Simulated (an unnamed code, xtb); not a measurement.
## CH5GeIn: which of two structures lies lower

We compare X, a singlet given by its coordinates, with Y, a singlet given by its coordinates. Both are isolated molecules in the gas phase, relaxed with BLYP-D3(BJ)/def2-SVP.

X (Å):

```xyz
8

C     0.7379   -0.3729    0.9541
Ge   -1.1192    0.2931    0.2269
In    0.6702   -0.3983   -2.1687
H     0.5268   -1.2424    1.6086
H    -1.2101   -0.9103   -0.9707
H     1.1430    0.4465    1.5815
H     1.5767   -0.6897    0.2837
H    -0.4262    1.2378   -1.0051
```

Close contacts (Å): C1–Ge2 2.10, Ge2–In3 3.07, C1–H4 1.11, C1–H6 1.11, C1–H7 1.12, Ge2–H5 1.70, Ge2–H8 1.70, In3–H5 2.29, In3–H8 2.29.

Y (Å):

```yaml
atoms:
  - { symbol: C, position_ang: [-1.0120, -1.3561, -0.4127] }
  - { symbol: Ge, position_ang: [0.1324, 0.3227, -0.1886] }
  - { symbol: In, position_ang: [-0.1969, 1.2603, 2.2749] }
  - { symbol: H, position_ang: [-0.7619, -1.7788, -1.4077] }
  - { symbol: H, position_ang: [-0.8010, -2.1235, 0.3546] }
  - { symbol: H, position_ang: [-0.3188, 2.7511, 3.2970] }
  - { symbol: H, position_ang: [-2.0895, -1.1036, -0.4030] }
  - { symbol: H, position_ang: [1.5400, -0.3714, 0.1739] }
```

Close contacts (Å): C1–Ge2 2.04, Ge2–In3 2.66, C1–H4 1.11, C1–H5 1.11, C1–H7 1.11, Ge2–H8 1.61, In3–H6 1.81.

Q: Which of the two would you expect CCSD(T)/def2-TZVP electronic energies to favour?

A: Structure X; the calculation gives E(Y) − E(X) = +15.5 kcal/mol.

The same difference at several levels:

```tsv
level	geometry	E(Y) − E(X) (kcal/mol)	departure from the last row (kcal/mol)	job, with rough time for the two
GFN2-xTB	GFN2-xTB	+9.3	−6.2	optimisation
HF/STO-3G	GFN2-xTB	−6.6	−22.2	single point, 0.96 s
r2SCAN-D4/def2-SVP	GFN2-xTB	+19.2	+3.7	single point, 4.2 s
BLYP-D3(BJ)/def2-SVP	BLYP-D3(BJ)/def2-SVP	+20.0	+4.5	optimisation, 47 s
HF/def2-TZVP	BLYP-D3(BJ)/def2-SVP	+14.3	−1.2	part of the CCSD(T) run
MP2/def2-TZVP	BLYP-D3(BJ)/def2-SVP	+17.0	+1.5	part of the CCSD(T) run
CCSD(T)/def2-TZVP	BLYP-D3(BJ)/def2-SVP	+15.5		single point, 2.2 min
```

HF/STO-3G puts the two in the other order. The largest departure from CCSD(T)/def2-TZVP is that of HF/STO-3G, 22.2 kcal/mol.

With harmonic frequencies from BLYP-D3(BJ)/def2-SVP (ideal gas, rigid rotor, one conformer each, 298.15 K, 1 atm): on the last row, ΔE + ΔZPE = +14.3, ΔH = +15.0, ΔG = +13.5 kcal/mol.

The correlated steps freeze 14 core orbitals; the filled d shell of Ge and In is correlated, in a basis made for valence electrons. Atoms past krypton carry core potentials in the def2 sets, other sets are all-electron and non-relativistic, and no spin–orbit term is included. Mirror images aren't counted in ΔG. Codes used: unnamed code, xtb 6.7.1; the last row on 2 threads of Arm Neoverse V1 on a shared host.
